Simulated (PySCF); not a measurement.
# `NC(=O)[C@@H]1CC[S@](=O)O1`, C₄H₇NO₃S

Geometry (Å), atoms numbered from 1 in this order:
```xyz
16

N     1.714    0.601   -0.854
C     1.540   -0.159    0.235
O     2.327   -1.004    0.607
C     0.226    0.057    1.010
C    -0.815   -0.988    0.586
C    -1.424   -0.438   -0.688
S    -1.408    1.418   -0.474
O    -0.678    1.905   -1.637
O    -0.362    1.322    0.806
H     1.033    1.277   -1.182
H     2.571    0.494   -1.372
H     0.464   -0.027    2.076
H    -1.575   -1.075    1.365
H    -0.345   -1.960    0.443
H    -0.826   -0.653   -1.572
H    -2.449   -0.761   -0.848
```

Method used: PySCF, TDDFT CAM-B3LYP/def2-SVPD circular dichroism and optical rotation, one conformer, gas phase. Geometry: GFN2-xTB.

The molecule is flexible and this is one conformer; a measurement averages over conformers.

Stereocentres: C4 S, S7 R.

Question: Give the optical rotatory dispersion at 633, 589.3, 546, 436, 405, 365, 355 nm.

Answer: [α] in deg dm⁻¹ (g/mL)⁻¹:
| λ (nm) | origin-invariant length gauge | modified velocity gauge | length gauge (centre of mass) | isotropic polarisability (au) |
| --- | --- | --- | --- | --- |
| 633 | +62.0 | +60.9 | +61.5 | 82.0 |
| 589.3 | +74.4 | +73.2 | +73.9 | 82.3 |
| 546 | +91.2 | +89.8 | +90.6 | 82.6 |
| 436 | +176.6 | +174.4 | +175.6 | 84.0 |
| 405 | +225.5 | +223.0 | +224.4 | 84.6 |
| 365 | +329.5 | +326.8 | +328.0 | 85.8 |
| 355 | +367.7 | +365.1 | +366.1 | 86.1 |

Question: And for the mirror image at 589.3 nm?

Answer: -74.4 deg dm⁻¹ (g/mL)⁻¹ (origin-invariant length gauge): the same size and the opposite sign.

Question: What is the molar rotation [Φ] = [α]·M/100 of the geometry above at 589.3 nm?

Answer: With M = 149.16 g/mol, +111.0 deg cm² dmol⁻¹ (origin-invariant length gauge).

The first excitation lies at 5.55 eV (223 nm) with R = +9.7 × 10⁻⁴⁰ esu² cm² (velocity form).

The PySCF run behind this (16 atoms in its input) took 2.7 min on one thread of Arm Neoverse V1, with a peak memory of 1.2 GiB. The host was shared with other jobs.
